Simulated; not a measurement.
Results of a calculation; reference values are marked as such.
All-electron atom: Es XCI in [He] 2s2 2p5.

Code: a radial shooting solver on a logarithmic mesh with Libxc functionals. Model: scalar-relativistic Kohn-Sham, LDA (Slater exchange, VWN5 correlation), spin-polarised, spherical densities, finite nucleus; open shells are filled with parallel spins first (spin-orbit coupling, left out, can overturn this in heavy ions); Fermi nuclear charge, rms radius 5.85 fm (estimated from 0.836 A^(1/3) + 0.57 fm).

Energy parts (hartree):
total: -20345.2891
kinetic: 26784.8891
electron-nucleus: -47943.7245
Hartree: 984.3243
exchange-correlation: -170.7779

Orbitals (lengths in bohr, moments of r in powers of bohr; <r^-3> diverges for s and p1/2; r(max) is where P^2 peaks; r(90%) holds 90 % of the orbital's charge):
orbital  occ.  eigenvalue (hartree)  <r^-3>  r(90%)    r(max)
1s up       1             -5488.594       -  0.0228  0.007067
1s down     1             -5487.709       -  0.0228  0.007066
2s up       1             -1340.026       -  0.0788   0.04260
2s down     1             -1338.735       -  0.0788   0.04261
2p up       3             -1153.064   68240  0.0778   0.03703
2p down     2             -1151.629   68180  0.0779   0.03705
3s up       0             -552.9136       -   0.178    0.1157
3s down     0             -552.5221       -   0.178    0.1158
3p up       0             -498.7925   20960   0.184    0.1178
3p down     0             -498.3855   20930   0.184    0.1179

The highest occupied level is 2p down at -31337 eV. For comparison, the ionisation energy in NIST's Atomic Spectra Database is 30100 eV (theoretical). In exact Kohn-Sham theory the highest level is minus the ionisation energy, but local and semilocal functionals leave it too shallow, through self-interaction and a potential that decays too fast; potentials with the right tail come closer.

Cost: the calculation behind this took 0.09 s of wall time on one thread (processor not recorded).
